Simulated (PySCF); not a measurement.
Isomers of C4H8N2Si2, one GFN2-xTB conformer each. Single-point energies are computed at PBE0/pcSseg-1 (PySCF, gas phase, no added dispersion term), electronic only.

| SMILES | GFN2-xTB relative energy (kJ/mol) |
| --- | --- |
| C=N[SiH2][SiH2]/C=C/C#N | 166.9 |
| C=C[C@@H]1[SiH2]N[Si@@H]1C#N | 71.1 |
| C#C[Si@]([SiH3])(C#N)NC | 226.6 |
| CC1=C[SiH2]N[Si@H]1C#N | 0.0 |
| [H]/N=C\C(C#N)=C\[SiH2][SiH3] | 197.7 |
| N#C[C@@H]1C=C1N([SiH3])[SiH3] | 50.6 |
| C=C1C[SiH2]N[Si@@H]1C#N | 8.7 |
| CN[SiH2]C#C[SiH2]C#N | 169.2 |

Conformers: `[CH2:1]=[N:2][SiH2:3][SiH2:4]/[CH:5]=[CH:6]/[C:7]#[N:8]` with C1–N2–Si3–Si4 112°, N2–Si3–Si4–C5 -8°, Si3–Si4–C5–C6 94°; `[CH2:1]=[CH:2][C@@H:3]1[SiH2:4][NH:5][Si@@H:6]1[C:7]#[N:8]` with C1–C2–C3–Si4 -128°; `[CH:1]#[C:2][Si@:3]([SiH3:4])([C:5]#[N:6])[NH:7][CH3:8]` with C2–Si3–N7–C8 60°; `[H]/[N:5]=[CH:4]\[C:3]([C:2]#[N:1])=[CH:6]\[SiH2:7][SiH3:8]` with C2–C3–C4–N5 3°, C3–C6–Si7–Si8 77°; `[N:1]#[C:2][C@@H:3]1[CH:4]=[C:5]1[N:6]([SiH3:7])[SiH3:8]` with C4–C5–N6–Si7 3°; `[CH2:1]=[C:2]1[CH2:3][SiH2:4][NH:5][Si@@H:6]1[C:7]#[N:8]` with C1–C2–C3–Si4 147°, C2–C3–Si4–N5 25°, C3–Si4–N5–Si6 -13°, Si4–N5–Si6–C7 115°; `[CH3:1][NH:2][SiH2:3][C:4]#[C:5][SiH2:6][C:7]#[N:8]` with C1–N2–Si3–C4 176°.

**Question.** What does PBE0/pcSseg-1 give for the same structures?

**Answer.** 
```json
{"SMILES": "CC1=C[SiH2]N[Si@H]1C#N", "PBE0/pcSseg-1 E (Eh)": "-845.15264", "PBE0/pcSseg-1 (kJ/mol)": "0.0", "GFN2-xTB (kJ/mol)": "0.0", "point group": "C1"}
{"SMILES": "C=C1C[SiH2]N[Si@@H]1C#N", "PBE0/pcSseg-1 E (Eh)": "-845.14621", "PBE0/pcSseg-1 (kJ/mol)": "16.9", "GFN2-xTB (kJ/mol)": "8.7", "point group": "C1"}
{"SMILES": "C=C[C@@H]1[SiH2]N[Si@@H]1C#N", "PBE0/pcSseg-1 E (Eh)": "-845.12779", "PBE0/pcSseg-1 (kJ/mol)": "65.2", "GFN2-xTB (kJ/mol)": "71.1", "point group": "C1"}
{"SMILES": "CN[SiH2]C#C[SiH2]C#N", "PBE0/pcSseg-1 E (Eh)": "-845.06581", "PBE0/pcSseg-1 (kJ/mol)": "228.0", "GFN2-xTB (kJ/mol)": "169.2", "point group": "C1"}
{"SMILES": "C#C[Si@]([SiH3])(C#N)NC", "PBE0/pcSseg-1 E (Eh)": "-845.05876", "PBE0/pcSseg-1 (kJ/mol)": "246.5", "GFN2-xTB (kJ/mol)": "226.6", "point group": "C1"}
{"SMILES": "C=N[SiH2][SiH2]/C=C/C#N", "PBE0/pcSseg-1 E (Eh)": "-845.05097", "PBE0/pcSseg-1 (kJ/mol)": "266.9", "GFN2-xTB (kJ/mol)": "166.9", "point group": "C1"}
{"SMILES": "[H]/N=C\\C(C#N)=C\\[SiH2][SiH3]", "PBE0/pcSseg-1 E (Eh)": "-845.04604", "PBE0/pcSseg-1 (kJ/mol)": "279.9", "GFN2-xTB (kJ/mol)": "197.7", "point group": "C1"}
{"SMILES": "N#C[C@@H]1C=C1N([SiH3])[SiH3]", "PBE0/pcSseg-1 E (Eh)": "-845.03195", "PBE0/pcSseg-1 (kJ/mol)": "316.9", "GFN2-xTB (kJ/mol)": "50.6", "point group": "C1"}
```

Both levels put the same isomer lowest; measured from each level's own lowest isomer, the values differ by up to 266.3 kJ/mol (N#C[C@@H]1C=C1N([SiH3])[SiH3]: 50.6 against 316.9). As drawn, the lowest has an N–H bond and an Si–C bond, which the highest lacks; the highest has a three-membered ring, which the lowest lacks.

**Question.** Which frontier levels, dipoles and rotational constants go with these structures?

**Answer.** 
| SMILES | HOMO (eV, PBE0/pcSseg-1) | LUMO (eV) | dipole (D) | A, B, C (MHz) |
| --- | --- | --- | --- | --- |
| CC1=C[SiH2]N[Si@H]1C#N | -7.77 | -0.93 | 3.75 | 1978, 1182, 850.3 |
| C=C1C[SiH2]N[Si@@H]1C#N | -7.71 | -0.91 | 3.94 | 1981, 1172, 881.7 |
| C=C[C@@H]1[SiH2]N[Si@@H]1C#N | -7.10 | -1.24 | 3.90 | 1602, 1318, 842.5 |
| CN[SiH2]C#C[SiH2]C#N | -7.03 | -1.11 | 3.76 | 3328, 437.0, 417.3 |
| C#C[Si@]([SiH3])(C#N)NC | -7.41 | -1.18 | 4.47 | 1289, 1070, 975.6 |
| C=N[SiH2][SiH2]/C=C/C#N | -7.24 | -1.94 | 4.12 | 2032, 763.1, 584.1 |
| [H]/N=C\C(C#N)=C\[SiH2][SiH3] | -8.07 | -2.67 | 3.74 | 2460, 731.9, 668.2 |
| N#C[C@@H]1C=C1N([SiH3])[SiH3] | -6.93 | -0.39 | 5.00 | 2229, 960.6, 749.0 |

Cost: 8 timed runs behind this (PBE0/pcSseg-1 NMR shielding; inputs of 16 atoms) took 32 to 70 s of wall time each (median 52 s), on one thread of Arm Neoverse N1 or Arm Neoverse V1. The hosts were shared with other jobs.
